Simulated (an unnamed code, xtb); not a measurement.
PBE against PBE0 for C2H5ClSi (SMILES C=C([SiH3])Cl), multiplicity 1. Each level is taken at its own relaxed geometries (xtb for GFN2-xTB; the unnamed code for the rest; where no basis is named, def2-TZVP; DFT functionals carry a dispersion term only where D3 is named).

The structure compared is the lowest at PBE0 among those that both levels reach and that pass the checks made (modes over 15 cm⁻¹, clear bonding, no singlet with degenerate open orbitals and, where defined, T1 under 0.022 for singlets or 0.03 for open shells and <S²> within 0.1 of the pure value). Its geometry at PBE0:

```xyz
9

C      1.4363     0.2404     0.5896
C      0.5422    -0.2700    -0.2467
Si    -1.3009     0.0466    -0.1903
Cl     1.0524    -1.3323    -1.5297
H      1.1103     0.9007     1.3856
H      2.4965     0.0245     0.5131
H     -2.0205    -1.2377    -0.0024
H     -1.5781     0.9618     0.9467
H     -1.7382     0.6662    -1.4661
```
Charge 0, spin multiplicity 1.

| quantity | GFN2-xTB | PBE | PBE0 | PBE − PBE0 |
|---|---|---|---|---|
| mean Cl–C bond (Å) | 1.740 | 1.758 | 1.742 | +0.016 |
| mean C–C bond (Å) | 1.322 | 1.337 | 1.326 | +0.011 |
| mean C–H bond (Å) | 1.077 | 1.092 | 1.085 | +0.007 |
| mean C–Si bond (Å) | 1.894 | 1.880 | 1.871 | +0.009 |
| mean Si–H bond (Å) | 1.462 | 1.494 | 1.485 | +0.009 |
| highest mode (cm⁻¹) | 3124 | 3159 | 3246 | -87 |
| harmonic zero-point energy (kcal/mol) | 34.85 | 35.19 | 36.40 | -1.21 |

The ab initio and DFT runs are restricted. Only some starts were tried; other isomers or loose complexes may lie lower. Modes are matched by rank, not by symmetry. 

PBE0 is itself an approximate functional, so these are differences between two approximations. Differences are taken before rounding.
Bonds are judged by distance (1.2 times the sum of covalent radii, 1.32 for bridging hydrogen, 1.5 where pieces are held stiffly; atoms across a flat four-ring of two O, N, S or halogen bridges, and doubly bridged s-block atoms, are not joined).
